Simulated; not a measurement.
The structure below was handed to an optimiser as a first guess. Li(Me) (intended: SMILES [Li][CH3]), positions of Li1 and C2 exchanged.

```xyz
5

Li     0.0814     0.0525     0.0740
C     -1.2491    -0.7499    -1.0477
H      0.6653    -0.6794     0.6438
H     -0.3175     0.7454     0.8212
H      0.8199     0.6313    -0.4912
```
Charge 0, spin multiplicity 1.

Method: frozen-core CCSD(T)/def2-TZVP, restricted.

Convergence was not reached. Cause: geometry relaxation stalled after 88 steps at max|allowed force component| = 2.08e1 eV/Å: a line search along the steepest descent rejected every trial down to a displacement of 9.8e-6 Å, where the energy changed by +7.20e0 eV against the -5.79e-4 eV the forces predict. The energy disagrees with the forces at that scale, which further steps cannot mend: it jumps between about -46.86 and -47.13 Eh at nearly the same geometry.

It made 88 energy evaluations.
